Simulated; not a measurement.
Problem. Charge is removed step by step from the 3p down level of Bk73+, starting from [Ne] 3s2 3p(up 3, down 3) 3d6. Level of theory: scalar-relativistic Kohn-Sham, SCAN, spin-polarised, spherical densities, finite nucleus; open shells are filled with parallel spins first (spin-orbit coupling, left out, can overturn this in heavy ions); meta-GGA in the generalised Kohn-Sham scheme; Fermi nuclear charge, rms radius 5.82 fm (estimated from 0.836 A^(1/3) + 0.57 fm) (a radial shooting solver on a logarithmic mesh with Libxc functionals). At the starting occupation the eigenvalue is -10200.8 eV. Estimate the energy to remove one whole electron from this level, the eigenvalue at the end, and how far E(n) bends from a straight line.

Solution. Delta-SCF 10272.2 eV; final eigenvalue -10361.9 eV; the deviation from the straight line is -20.194 eV at 0.5 electron removed, the largest on the grid computed. Slater's transition state (half an electron removed) gives 10281.6 eV. Integrating minus the eigenvalue over the occupation (Janak's theorem) gives 10281.5 eV. In this scalar-relativistic scheme the density is built from large components alone, so the theorem holds only approximately. The mean slope of the eigenvalue, de/dn, is 161 eV per electron.

Time and hardware: 11 timed runs behind this took 0.08 s of wall time each, on one thread (processor not recorded).
